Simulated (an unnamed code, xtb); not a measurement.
CH3AlClI (SMILES [CH3][Al]([Cl])[I]): methods side by side

CH3AlClI: 7 atoms, total charge 0, spin state singlet. As SMILES, `[CH3][Al]([Cl])[I]`. The coordinates come from a PBE0-D4/def2-TZVP relaxation.

Quantity: the HOMO–LUMO gap, in eV. The values are calculated.

| level | kind | program | value (eV) |
| --- | --- | --- | --- |
| GFN1-xTB | semi-empirical | xtb | 4.95 |
| HF/def2-SVP (core potential) | Hartree–Fock | unnamed code | 12.01 |
| SVWN5/def2-SVP (core potential) | LDA | unnamed code | 4.63 |
| BLYP/def2-SVP (core potential) | GGA | unnamed code | 4.65 |
| r2SCAN/def2-SVP (core potential) | meta-GGA | unnamed code | 5.31 |
| B3LYP/def2-SVP (core potential) | global hybrid | unnamed code | 6.15 |
| CAM-B3LYP/def2-SVP (core potential) | range-separated hybrid | unnamed code | 8.80 |
| B2PLYP/def2-SVP (core potential) | double hybrid | unnamed code | 8.58 |

The values span 4.63 to 12.01 eV. Orbital gaps aren't excitation energies, and those of double hybrids come from the SCF part alone; they tend to grow with the share of exact exchange.

Wall-clock times with 7 atoms in the input: unnamed code (7 runs), 3.6 to 18 s each on one thread of Arm Neoverse V1. The times give a sense of scale. The hosts were shared with other jobs. The unnamed code was a development build.
